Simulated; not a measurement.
Values are calculated unless marked as measured or tabulated.
Species: the mercury ion Hg3+. Configuration: [Xe] 4f14 5d9. Level of theory: Dirac Kohn-Sham, BP86, spin-unpolarised, spherical densities, point nucleus; open shells are shared between the two j in proportion to 2j + 1 (a radial shooting solver on a logarithmic mesh with Libxc functionals).

Radial electron density D(r) = 4 pi r^2 rho(r):

```
   r/bohr * D(r) (the largest magnitude, 149, reaches the edge; | marks zero)
0.0007292 |  *
 0.000849 |  *
0.0009804 |   *
 0.001141 |    *
 0.001329 |     *
 0.001547 |       *
 0.001801 |         *
  0.00208 |           *
 0.002421 |             *
 0.002819 |                *
 0.003281 |                   *
  0.00382 |                       *
 0.004412 |                          *
 0.005136 |                              *
 0.005979 |                                 *
  0.00696 |                                     *
 0.008039 |                                       *
 0.009358 |                                         *
  0.01089 |                                          *
  0.01268 |                                          *
  0.01476 |                                        *
  0.01705 |                                       *
  0.01985 |                                     *
  0.02311 |                                     *
   0.0269 |                                       *
  0.03132 |                                          *
  0.03617 |                                               *
  0.04211 |                                                   *
  0.04902 |                                                      *
  0.05707 |                                                     *
  0.06644 |                                                 *
  0.07673 |                                             *
  0.08932 |                                          *
    0.104 |                                            *
   0.1211 |                                                *
   0.1409 |                                                   *
   0.1628 |                                                *
   0.1895 |                                        *
   0.2206 |                               *
   0.2568 |                            *
   0.2989 |                             *
   0.3452 |                                 *
   0.4019 |                                *
   0.4679 |                          *
   0.5447 |                   *
   0.6341 |            *
   0.7323 |         *
   0.8526 |        *
   0.9925 |       *
    1.155 |     *
    1.334 |    *
    1.553 |  *
    1.808 | *
    2.105 |*
    2.451 *
    2.831 *
    3.295 *
    3.836 *
    4.466 *
    5.199 *
```

D(r) has 4 maxima, at r = 0.0112, 0.0510, 0.142, 0.368 bohr, and minima at 0.0220, 0.0915, 0.261 bohr, inside which lie 2.04, 11.09, 30.08 electrons.

Time and hardware: the run behind this needed 0.19 s of wall time on one thread (processor not recorded).
